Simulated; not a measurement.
Total energies of TiIMe3 (C₃H₉ITi) from the program at PBE0-D4/def2-TZVPD, gas phase (1 Eh = 27.2114 eV = 2625.5 kJ/mol). The reference geometry is relaxed at PBE-D4/def2-SVP.

```json
{"state": "charge 0 singlet", "geometry": "reference", "energy (Eh)": "-1266.65828"}
{"state": "charge -1 doublet", "geometry": "reference", "energy (Eh)": "-1266.69963"}
{"state": "charge -1 doublet", "geometry": "relaxed at PBE-D4/def2-SVPD", "energy (Eh)": "-1266.71130"}
{"state": "free Ti atom (triplet)", "geometry": "–", "energy (Eh)": "-849.14320"}
{"state": "free I atom (doublet)", "geometry": "–", "energy (Eh)": "-297.69320"}
{"state": "free C atom (triplet)", "geometry": "–", "energy (Eh)": "-37.80543"}
{"state": "free H atom (doublet)", "geometry": "–", "energy (Eh)": "-0.50104"}
```

In the def2 sets I takes a core potential; there is no spin–orbit coupling.

Work out the vertical electron affinity, to the doublet.

E(charge 0 singlet) − E(charge -1 doublet) = -1266.65828 − (-1266.69963) = 0.04135 Eh = 1.13 eV.

How much does the charge -1 doublet relax, and what is the adiabatic electron affinity?

Relaxation: -1266.69963 − (-1266.71130) = 0.01167 Eh = 0.32 eV. Adiabatic electron affinity: 0.05302 Eh = 1.44 eV, without zero-point energy. 

What is the binding energy per atom against free atoms?

Atoms: 1 × (-849.14320) + 1 × (-297.69320) + 3 × (-37.80543) + 9 × (-0.50104) = -1264.76205 Eh. Binding: -1264.76205 − (-1266.65828) = 1.89623 Eh = 51.60 eV, or 3.69 eV for each of 14 atoms (no zero-point energy, no counterpoise term).

At PBE0-D4/def2-TZVPD the highest occupied level of the charge -1 doublet lies above zero (up to 0.12 eV). By energy differences its removal costs 1.13 eV (vertical, to the charge 0 singlet, at PBE0-D4/def2-TZVPD); a positive level beside a positive removal energy at the same level points to self-interaction error.

Time and hardware: 3 timed runs behind this (PBE0-D4/def2-TZVPD single point; inputs of 14 atoms) took 13 s to 2.4 min of wall time each, on 4 threads of Intel Xeon at 2.5 GHz. Launch command: `dft run in.yaml --threads 4 --pin off --events-out ev --progress --plain --max-ram 4787MiB`. The hosts were shared, so the times are rough. The program was a development build.
